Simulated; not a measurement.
## Molecular dynamics of H$_{5}$SeSi

input.yaml

```yaml
crystal:
  periodic: [false, false, false]
  atoms:
    - { symbol: H, position_ang: [-0.568732, -0.334981, 0.725095] }
    - { symbol: Se, position_ang: [-1.044858, -0.908472, 2.074809] }
    - { symbol: Si, position_ang: [0.198464, 0.436302, -1.056948] }
    - { symbol: H, position_ang: [0.33279, -0.978172, 2.557632] }
    - { symbol: H, position_ang: [-0.69514, -0.017189, -2.14619] }
    - { symbol: H, position_ang: [1.565635, -0.108867, -1.213635] }
    - { symbol: H, position_ang: [0.211742, 1.911379, -0.940562] }
magnetization:
  spin_polarized: true
  initial_magnetization: 1
basis:
  gaussian: { orbitals: def2-SVP }
hamiltonian:
  xc: { name: BHLYP }
  dispersion: d4
md:
  timestep: 0.5
  n_steps: 200
  ensemble: nve
  temperature: 100.0
  initial_velocities: maxwell_boltzmann
  seed: 5709
```

Run as:

```bash
$ dft run input.yaml --threads 2 --pin off --max-ram 3072MiB --backend cpu --events-out ev --progress --plain --runs-dir out
```

It starts at the highest image of a converged band. Of that band: A vibrational analysis at the climbing image gives one clearly imaginary mode, 175i cm⁻¹, and a faint second one (30i cm⁻¹) that may be numerical noise or a soft torsion: probably a first-order saddle point.

Output, in part (one step line in 4, the closing report, with atoms numbered from 0):

```
md step     0: t =     0.00 fs  T =   100.0 K  F+E_penalty+E_count = -73295.83622787 eV  E_kin = 0.064630 eV  conserved = -73295.77159787 eV  (28 SCF iters)
md step     4: t =     2.00 fs  T =    77.5 K  F+E_penalty+E_count = -73295.82158135 eV  E_kin = 0.050102 eV  conserved = -73295.77147928 eV  (27 SCF iters)
md step     8: t =     4.00 fs  T =    53.7 K  F+E_penalty+E_count = -73295.80605688 eV  E_kin = 0.034693 eV  conserved = -73295.77136420 eV  (26 SCF iters)
md step    12: t =     6.00 fs  T =    64.5 K  F+E_penalty+E_count = -73295.81321281 eV  E_kin = 0.041707 eV  conserved = -73295.77150559 eV  (25 SCF iters)
md step    16: t =     8.00 fs  T =    69.0 K  F+E_penalty+E_count = -73295.81613740 eV  E_kin = 0.044604 eV  conserved = -73295.77153367 eV  (26 SCF iters)
md step    20: t =    10.00 fs  T =    55.6 K  F+E_penalty+E_count = -73295.80732036 eV  E_kin = 0.035905 eV  conserved = -73295.77141585 eV  (28 SCF iters)
md step    24: t =    12.00 fs  T =    59.1 K  F+E_penalty+E_count = -73295.80965276 eV  E_kin = 0.038220 eV  conserved = -73295.77143253 eV  (26 SCF iters)
md step    28: t =    14.00 fs  T =    73.8 K  F+E_penalty+E_count = -73295.81924320 eV  E_kin = 0.047693 eV  conserved = -73295.77155039 eV  (27 SCF iters)
md step    32: t =    16.00 fs  T =    64.7 K  F+E_penalty+E_count = -73295.81326466 eV  E_kin = 0.041787 eV  conserved = -73295.77147784 eV  (27 SCF iters)
md step    36: t =    18.00 fs  T =    56.1 K  F+E_penalty+E_count = -73295.80761935 eV  E_kin = 0.036256 eV  conserved = -73295.77136342 eV  (28 SCF iters)
md step    40: t =    20.00 fs  T =    80.3 K  F+E_penalty+E_count = -73295.82344545 eV  E_kin = 0.051916 eV  conserved = -73295.77152913 eV  (28 SCF iters)
md step    44: t =    22.00 fs  T =    87.6 K  F+E_penalty+E_count = -73295.82820500 eV  E_kin = 0.056598 eV  conserved = -73295.77160658 eV  (26 SCF iters)
md step    48: t =    24.00 fs  T =    54.6 K  F+E_penalty+E_count = -73295.80672175 eV  E_kin = 0.035301 eV  conserved = -73295.77142047 eV  (26 SCF iters)
md step    52: t =    26.00 fs  T =    42.0 K  F+E_penalty+E_count = -73295.79851301 eV  E_kin = 0.027167 eV  conserved = -73295.77134648 eV  (25 SCF iters)
md step    56: t =    28.00 fs  T =    72.6 K  F+E_penalty+E_count = -73295.81849136 eV  E_kin = 0.046943 eV  conserved = -73295.77154797 eV  (26 SCF iters)
md step    60: t =    30.00 fs  T =    83.9 K  F+E_penalty+E_count = -73295.82581206 eV  E_kin = 0.054225 eV  conserved = -73295.77158705 eV  (27 SCF iters)
md step    64: t =    32.00 fs  T =    63.1 K  F+E_penalty+E_count = -73295.81220410 eV  E_kin = 0.040807 eV  conserved = -73295.77139686 eV  (28 SCF iters)
md step    68: t =    34.00 fs  T =    66.4 K  F+E_penalty+E_count = -73295.81431938 eV  E_kin = 0.042883 eV  conserved = -73295.77143629 eV  (25 SCF iters)
md step    72: t =    36.00 fs  T =    84.9 K  F+E_penalty+E_count = -73295.82643587 eV  E_kin = 0.054893 eV  conserved = -73295.77154244 eV  (28 SCF iters)
md step    76: t =    38.00 fs  T =    84.7 K  F+E_penalty+E_count = -73295.82620520 eV  E_kin = 0.054718 eV  conserved = -73295.77148748 eV  (28 SCF iters)
md step    80: t =    40.00 fs  T =    79.2 K  F+E_penalty+E_count = -73295.82263575 eV  E_kin = 0.051172 eV  conserved = -73295.77146363 eV  (28 SCF iters)
md step    84: t =    42.00 fs  T =    79.8 K  F+E_penalty+E_count = -73295.82307343 eV  E_kin = 0.051587 eV  conserved = -73295.77148596 eV  (27 SCF iters)
md step    88: t =    44.00 fs  T =    81.4 K  F+E_penalty+E_count = -73295.82409126 eV  E_kin = 0.052594 eV  conserved = -73295.77149739 eV  (25 SCF iters)
md step    92: t =    46.00 fs  T =    81.7 K  F+E_penalty+E_count = -73295.82428631 eV  E_kin = 0.052821 eV  conserved = -73295.77146517 eV  (27 SCF iters)
md step    96: t =    48.00 fs  T =    90.0 K  F+E_penalty+E_count = -73295.82966041 eV  E_kin = 0.058177 eV  conserved = -73295.77148383 eV  (28 SCF iters)
md step   100: t =    50.00 fs  T =    97.1 K  F+E_penalty+E_count = -73295.83427027 eV  E_kin = 0.062723 eV  conserved = -73295.77154678 eV  (26 SCF iters)
md step   104: t =    52.00 fs  T =    84.9 K  F+E_penalty+E_count = -73295.82634310 eV  E_kin = 0.054891 eV  conserved = -73295.77145197 eV  (27 SCF iters)
md step   108: t =    54.00 fs  T =    82.2 K  F+E_penalty+E_count = -73295.82449785 eV  E_kin = 0.053098 eV  conserved = -73295.77139940 eV  (27 SCF iters)
md step   112: t =    56.00 fs  T =   103.3 K  F+E_penalty+E_count = -73295.83831551 eV  E_kin = 0.066764 eV  conserved = -73295.77155146 eV  (26 SCF iters)
md step   116: t =    58.00 fs  T =   102.8 K  F+E_penalty+E_count = -73295.83804999 eV  E_kin = 0.066469 eV  conserved = -73295.77158093 eV  (26 SCF iters)
md step   120: t =    60.00 fs  T =    77.3 K  F+E_penalty+E_count = -73295.82136167 eV  E_kin = 0.049988 eV  conserved = -73295.77137383 eV  (25 SCF iters)
md step   124: t =    62.00 fs  T =    89.0 K  F+E_penalty+E_count = -73295.82898248 eV  E_kin = 0.057542 eV  conserved = -73295.77144024 eV  (26 SCF iters)
md step   128: t =    64.00 fs  T =   118.1 K  F+E_penalty+E_count = -73295.84794352 eV  E_kin = 0.076322 eV  conserved = -73295.77162152 eV  (28 SCF iters)
md step   132: t =    66.00 fs  T =   106.1 K  F+E_penalty+E_count = -73295.84009819 eV  E_kin = 0.068583 eV  conserved = -73295.77151484 eV  (26 SCF iters)
md step   136: t =    68.00 fs  T =    84.3 K  F+E_penalty+E_count = -73295.82583063 eV  E_kin = 0.054481 eV  conserved = -73295.77134950 eV  (25 SCF iters)
md step   140: t =    70.00 fs  T =   104.7 K  F+E_penalty+E_count = -73295.83913227 eV  E_kin = 0.067659 eV  conserved = -73295.77147295 eV  (26 SCF iters)
md step   144: t =    72.00 fs  T =   126.5 K  F+E_penalty+E_count = -73295.85345214 eV  E_kin = 0.081777 eV  conserved = -73295.77167526 eV  (26 SCF iters)
md step   148: t =    74.00 fs  T =    93.5 K  F+E_penalty+E_count = -73295.83190800 eV  E_kin = 0.060459 eV  conserved = -73295.77144927 eV  (26 SCF iters)
md step   152: t =    76.00 fs  T =    77.6 K  F+E_penalty+E_count = -73295.82143902 eV  E_kin = 0.050121 eV  conserved = -73295.77131778 eV  (25 SCF iters)
md step   156: t =    78.00 fs  T =   116.5 K  F+E_penalty+E_count = -73295.84690087 eV  E_kin = 0.075280 eV  conserved = -73295.77162090 eV  (27 SCF iters)
md step   160: t =    80.00 fs  T =   120.5 K  F+E_penalty+E_count = -73295.84950229 eV  E_kin = 0.077909 eV  conserved = -73295.77159346 eV  (27 SCF iters)
md step   164: t =    82.00 fs  T =    91.8 K  F+E_penalty+E_count = -73295.83067157 eV  E_kin = 0.059320 eV  conserved = -73295.77135205 eV  (24 SCF iters)
md step   168: t =    84.00 fs  T =   105.8 K  F+E_penalty+E_count = -73295.83977704 eV  E_kin = 0.068369 eV  conserved = -73295.77140770 eV  (27 SCF iters)
md step   172: t =    86.00 fs  T =   143.7 K  F+E_penalty+E_count = -73295.86454341 eV  E_kin = 0.092869 eV  conserved = -73295.77167449 eV  (28 SCF iters)
md step   176: t =    88.00 fs  T =   124.9 K  F+E_penalty+E_count = -73295.85230235 eV  E_kin = 0.080744 eV  conserved = -73295.77155865 eV  (28 SCF iters)
md step   180: t =    90.00 fs  T =    90.9 K  F+E_penalty+E_count = -73295.83003506 eV  E_kin = 0.058742 eV  conserved = -73295.77129306 eV  (22 SCF iters)
md step   184: t =    92.00 fs  T =   117.9 K  F+E_penalty+E_count = -73295.84776019 eV  E_kin = 0.076195 eV  conserved = -73295.77156543 eV  (27 SCF iters)
md step   188: t =    94.00 fs  T =   128.9 K  F+E_penalty+E_count = -73295.85492999 eV  E_kin = 0.083293 eV  conserved = -73295.77163721 eV  (27 SCF iters)
md step   192: t =    96.00 fs  T =    95.8 K  F+E_penalty+E_count = -73295.83329338 eV  E_kin = 0.061914 eV  conserved = -73295.77137987 eV  (25 SCF iters)
md step   196: t =    98.00 fs  T =    97.7 K  F+E_penalty+E_count = -73295.83447664 eV  E_kin = 0.063119 eV  conserved = -73295.77135753 eV  (26 SCF iters)
md step   200: t =   100.00 fs  T =   141.0 K  F+E_penalty+E_count = -73295.86278725 eV  E_kin = 0.091158 eV  conserved = -73295.77162946 eV  (28 SCF iters)
Total energy: -73295.86295293 eV, -2693.5732817998 hartree
Atom 0 at    -0.510801    -0.338182     0.974608 Å, force    -0.085303    -0.088176     0.165123 eV/Å
Atom 1 at    -1.087479    -0.949700     2.193060 Å, force     0.145293    -0.006604    -0.086646 eV/Å
Atom 2 at     0.309457     0.566639    -1.359495 Å, force    -0.104051     0.586794    -0.107263 eV/Å
Atom 3 at     0.101058    -1.779729     2.412441 Å, force    -0.089544     0.078469    -0.037516 eV/Å
Atom 4 at    -0.378599    -0.090633    -2.489198 Å, force     0.007761    -0.131793    -0.024906 eV/Å
Atom 5 at     1.742141     0.225177    -1.281541 Å, force     0.104241    -0.107427    -0.011670 eV/Å
Atom 6 at     0.139084     2.054024    -1.468652 Å, force     0.021602    -0.331263     0.102878 eV/Å
Dipole moment:     0.175040    -0.018395    -0.135508 e Å
```

The run went to its last step. The conserved energy stayed within 0.044 meV per atom of its start (net change -0.0044 meV per atom), so the integration is sound. A run of 0.1 ps of so small a system gives no equilibrium averages.

The step under study would form H1–Si3 and break H1–Se2. These pairs go: H1–Si3 2.09 → 2.63 Å, H1–Se2 1.54 → 1.48 Å. In the last frame they stand as before the step (other bonds may differ from the relaxed reactants and products). It ends as H2Se + H3Si. Pairs count as bonded within 1.25 times the sum of covalent radii (0.12 Å more for H–H).

Last frame:

```xyz
7
Properties=species:S:1:pos:R:3
H -0.511 -0.338 0.975
Se -1.087 -0.950 2.193
Si 0.309 0.567 -1.359
H 0.101 -1.780 2.412
H -0.379 -0.091 -2.489
H 1.742 0.225 -1.282
H 0.139 2.054 -1.469
```

The run took 6.9 min on 2 threads of Arm Neoverse V1, with other jobs on the host, peak memory 0.19 GiB.
